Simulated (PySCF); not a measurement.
## Ionisation energy of Fr⁶⁶⁺ by level of theory

Fr⁶⁶⁺ [Ar] 3d3 (4F) → Fr⁶⁷⁺ [Ar] 3d2 (3F), as a difference of total energies. All numbers are calculated (PySCF 2.14, the non-relativistic Hamiltonian (point nucleus), in an even-tempered Gaussian basis (16 s from 20 bohr⁻², ratio 2.5; 10 p from 26 bohr⁻², ratio 2.5; 7 d from 26 bohr⁻², ratio 2.5; 4 f from 92 bohr⁻², ratio 2.7; 3 g from 140 bohr⁻², ratio 2.7)). Correlated levels: outer shells: [Ne] frozen; virtual orbitals above 40 to 60 times the deepest correlated orbital energy dropped. The calculations carry no spin-orbit coupling.

```json
{"method": "UHF", "ionisation energy (eV)": "7540.3"}
{"method": "LDA", "ionisation energy (eV)": "7538.0"}
{"method": "PBE", "ionisation energy (eV)": "7538.5"}
{"method": "PBE0", "ionisation energy (eV)": "7539.4"}
{"method": "r2SCAN", "ionisation energy (eV)": "7541.4"}
{"method": "r2SCAN0", "ionisation energy (eV)": "7541.6"}
{"method": "r2SCANh", "ionisation energy (eV)": "7541.5"}
{"method": "MP2 (outer shells)", "ionisation energy (eV)": "7539.4"}
{"method": "SCS-MP2 (outer shells)", "ionisation energy (eV)": "7539.0"}
```

Spin-orbit coupling is strong in these open shells (close to jj coupling). The scalar numbers leave it out and a first-order estimate fails, so it can dominate the gap to the real levels.

The gap to the reference is mostly relativistic.

For comparison: 7670 ± 40 eV (theoretical estimate listed by NIST; NIST Atomic Spectra Database, ionization energies).
